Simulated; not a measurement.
All-electron atom: Ts in [Rn] 5f13.5 6d10 7s2 7p5.5 (fractional occupations, a model configuration).

Calculated with a radial shooting solver on a logarithmic mesh with Libxc functionals: Dirac Kohn-Sham, BLYP, spin-unpolarised, spherical densities, finite nucleus; open shells are shared between the two j in proportion to 2j + 1; Fermi nuclear charge, rms radius 6.13 fm (estimated from 0.836 A^(1/3) + 0.57 fm).

Energy parts (eV):
total: -1456522.42
kinetic: 2198743.27
electron-nucleus: -4142790.80
Hartree: 508549.01
exchange-correlation: -21023.89

Orbitals (lengths in bohr, moments of r in powers of bohr; r(90%) holds 90 % of the orbital's charge):
1s1/2: occ. 2; eigenvalue (eV) -216222.2; <r> 0.008990; r(90%) 0.0173; small-component weight 2.31e-01
2s1/2: occ. 2; eigenvalue (eV) -44951.74; <r> 0.03680; r(90%) 0.0600; small-component weight 5.77e-02
2p1/2: occ. 2; eigenvalue (eV) -44045.52; <r> 0.02800; r(90%) 0.0499; small-component weight 5.89e-02
2p3/2: occ. 4; eigenvalue (eV) -30016.53; <r> 0.04237; r(90%) 0.0692; small-component weight 4.27e-02
3s1/2: occ. 2; eigenvalue (eV) -12186.12; <r> 0.09839; r(90%) 0.147; small-component weight 2.03e-02
3p1/2: occ. 2; eigenvalue (eV) -11693.06; <r> 0.09028; r(90%) 0.139; small-component weight 2.06e-02
3p3/2: occ. 4; eigenvalue (eV) -8274.178; <r> 0.1159; r(90%) 0.174; small-component weight 1.57e-02
3d3/2: occ. 4; eigenvalue (eV) -7453.174; <r> 0.09850; r(90%) 0.154; small-component weight 1.56e-02
3d5/2: occ. 6; eigenvalue (eV) -6905.338; <r> 0.1053; r(90%) 0.162; small-component weight 1.47e-02
4s1/2: occ. 2; eigenvalue (eV) -3573.897; <r> 0.2113; r(90%) 0.304; small-component weight 8.03e-03
4p1/2: occ. 2; eigenvalue (eV) -3320.752; <r> 0.2060; r(90%) 0.300; small-component weight 8.00e-03
4p3/2: occ. 4; eigenvalue (eV) -2331.919; <r> 0.2522; r(90%) 0.364; small-component weight 6.14e-03
4d3/2: occ. 4; eigenvalue (eV) -1928.332; <r> 0.2430; r(90%) 0.359; small-component weight 5.90e-03
4d5/2: occ. 6; eigenvalue (eV) -1777.252; <r> 0.2548; r(90%) 0.375; small-component weight 5.54e-03
4f5/2: occ. 6; eigenvalue (eV) -1249.668; <r> 0.2336; r(90%) 0.355; small-component weight 5.17e-03
4f7/2: occ. 8; eigenvalue (eV) -1204.562; <r> 0.2391; r(90%) 0.362; small-component weight 5.03e-03
5s1/2: occ. 2; eigenvalue (eV) -981.8990; <r> 0.4148; r(90%) 0.584; small-component weight 3.13e-03
5p1/2: occ. 2; eigenvalue (eV) -864.1801; <r> 0.4188; r(90%) 0.594; small-component weight 3.03e-03
5p3/2: occ. 4; eigenvalue (eV) -571.0915; <r> 0.5066; r(90%) 0.716; small-component weight 2.27e-03
5d3/2: occ. 4; eigenvalue (eV) -397.0196; <r> 0.5299; r(90%) 0.761; small-component weight 2.02e-03
5d5/2: occ. 6; eigenvalue (eV) -356.9241; <r> 0.5545; r(90%) 0.796; small-component weight 1.88e-03
6s1/2: occ. 2; eigenvalue (eV) -207.4979; <r> 0.8218; r(90%) 1.15; small-component weight 1.02e-03
6p1/2: occ. 2; eigenvalue (eV) -161.5835; <r> 0.8631; r(90%) 1.22; small-component weight 9.25e-04
5f5/2: occ. 5.78571; eigenvalue (eV) -148.2957; <r> 0.6171; r(90%) 0.918; small-component weight 1.46e-03
5f7/2: occ. 7.71429; eigenvalue (eV) -139.0512; <r> 0.6313; r(90%) 0.939; small-component weight 1.40e-03
6p3/2: occ. 4; eigenvalue (eV) -92.0591; <r> 1.073; r(90%) 1.52; small-component weight 6.19e-04
6d3/2: occ. 4; eigenvalue (eV) -36.3493; <r> 1.290; r(90%) 1.88; small-component weight 4.26e-04
6d5/2: occ. 6; eigenvalue (eV) -29.8442; <r> 1.373; r(90%) 2.00; small-component weight 3.77e-04
7s1/2: occ. 2; eigenvalue (eV) -24.9595; <r> 1.859; r(90%) 2.66; small-component weight 2.12e-04
7p1/2: occ. 1.83333; eigenvalue (eV) -13.2110; <r> 2.164; r(90%) 3.16; small-component weight 1.53e-04
7p3/2: occ. 3.66667; eigenvalue (eV) -5.0203; <r> 3.082; r(90%) 4.62; small-component weight 7.07e-05

The highest occupied level is 7p3/2 at -5.020 eV. Summed over all electrons, <r^2> = 99.91 bohr^2, which gives a Langevin (diamagnetic) susceptibility term of -79.1 x 10^-6 cm^3/mol. The density falls to 0.001 e/bohr^3 at r = 4.92 bohr.

Timing: the run behind this took 0.28 s on one thread (processor not recorded).
